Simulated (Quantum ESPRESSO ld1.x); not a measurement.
Task: Successive ionisation energies (eV) of one element, from differences of total energies of ions in their ground configurations, starting at charge 66: 7867.8, 8045.1, 8223.8, 8404.0, 8585.7, 8768.7, 8953.0, 9138.7, 9325.6, 10352.6, 10522.4, 10692.6, 10863.2, 11033.8, 11204.0, 12373.5, 12535.8, 27328, 27792, 28259, 28726, 29194. All-electron calculation, Dirac Kohn-Sham, LDA (Slater exchange, Perdew-Zunger correlation), spin-unpolarised, spherical densities, point nucleus; open shells are shared between the two j in proportion to 2j + 1. Program: ld1.x of Quantum ESPRESSO 7.5. Which element is it?

Result: Neptunium (Z = 93). The first species listed is Np66+ in [Ar] 3d9, the last Np87+ in [He] 2s2 2p2.

Time and hardware: 23 timed runs behind this took 0.57 to 1.2 s of wall time each (median 0.79 s), on one thread (processor not recorded).
